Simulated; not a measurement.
Computed with an electronic-structure code on PBE0-D4/def2-TZVP structures; ΔE is electronic, products minus reactants. CCSD(T)/CBS adds triple-zeta CCSD(T) − MP2 to the extrapolated MP2 energy (def2 sets, frozen cores). DFT in def2-TZVPP. Each species was taken in one conformer, which may not be the lowest.

`C=N[SiH](C)[SiH3]` + `Cl[SiH]1[CH2][AlH]1` → `[SiH3][SiH]1[CH2][AlH]1` + `C=N[SiH](C)Cl`  (redistribution)

```csv
level,ΔE (kcal/mol)
B2PLYP,-9.9
CCSD(T)/def2-TZVPP,-10.3
MP2/def2-QZVPP,-10.6
SCS-MP2/def2-QZVPP,-10.1
```

Q: What does CCSD(T)/CBS give? (Estimate.)

A: Computed: -10.2 kcal/mol. The listed levels differ from it by 0.3, -0.1, -0.4, 0.1 kcal/mol.

Largest T1 diagnostic among the species: 0.014.

CCSD(T)/CBS has its own doubt, a few kJ/mol and more with outer-core shells, so smaller differences from it don't rank the levels.

Wall times of runs on species here: CCSD(T)/def2-TZVPP single point (4 runs), 64 s to 22 min each. They ran on 2 to 4 threads of various AMD EPYC and Arm Neoverse processors. Shared hosts; development build.
